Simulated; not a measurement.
Relaxation path of Hf(OH)4 (multiplicity 3). Method: PBE0/def2-TZVP with def2 ECPs, unrestricted as run.

```xyz
9

Hf     0.0416    -0.2305    -0.0929
O      1.5379    -0.4158    -1.1176
H      2.1526     0.3183    -1.1334
O      0.4228     0.0213     1.7816
H      0.3599     0.9516     2.0462
O     -0.5838     1.4295    -0.5879
H     -1.0761     1.3721    -1.4289
O     -1.3317    -1.4770    -0.1682
H     -1.5233    -1.9695     0.7010
```
Charge 0, spin multiplicity 3.

Energy above the end point at the optimiser's evaluations (trial steps that it rejected included):

(evaluation, kcal/mol): (1, 81.21); (4, 27.69); (7, 9.57); (11, 2.09); (14, 1.73); (17, 0.10); (20, 0.05); (23, 0.06); (26, 0.01); (30, 0.00); (33, 0.00); (36, 0.00)

Distances along the way (Å):

| evaluation | Hf1–H3 | Hf1–H5 | Hf1–H7 | Hf1–H9 |
|---|---|---|---|---|
| 1 | 2.42 | 2.46 | 2.37 | 2.47 |
| 8 | 2.70 | 2.75 | 2.66 | 2.87 |
| 15 | 2.84 | 2.81 | 2.87 | 2.82 |
| 22 | 2.86 | 2.77 | 2.85 | 2.78 |
| 29 | 2.86 | 2.78 | 2.86 | 2.78 |
| 36 | 2.86 | 2.78 | 2.86 | 2.78 |

Outcome: it keeps its four Hf–O and four O–H bonds (the Hf–H distances above are non-bonded contacts, short in the rough starting geometry, that lengthen), and the centre is four-coordinate with largest angles of 147° and 147°; minimum (C2). Spin–orbit coupling is left out, which matters for heavy atoms. At this level the state lies 107.2 kcal/mol above the end found at multiplicity 1. <S²> = 2.01.
